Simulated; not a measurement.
Coherent X-ray form factor from a spherical all-electron density. All-electron calculation, scalar-relativistic Kohn-Sham, PBEsol, spin-polarised, spherical densities, finite nucleus; Fermi nuclear charge, rms radius of each element as measured or else 0.836 A^(1/3) + 0.57 fm. Program: a radial shooting solver on a logarithmic mesh with Libxc functionals.

sin(theta)/lambda (1/angstrom)  f0 (electrons)
0.05                                    97.814
0.1                                     94.671
0.15                                    90.383
0.2                                     85.592
0.25                                    80.693
0.3                                     75.941
0.4                                     67.415
0.5                                     60.390
0.6                                     54.630
0.8                                     45.732
1                                       39.157
1.25                                    32.908
1.5                                     27.885
2                                       20.250

The species is in the configuration that NIST lists as its ground one. Which atom or ion scatters so?

Answer. The fermium ion Fm+, [Rn] 5f12 7s1. Extrapolating in s^2 from the first two rows gives f0(0) = 98.9, near the electron count 99; among species with that count, the fall with angle is slower the higher Z, and the table is that of Z = 100; from so few rows the species is fixed only to a neighbour or two.

Time and hardware: the run behind this took 0.47 s (wall time) on one thread (processor not recorded).
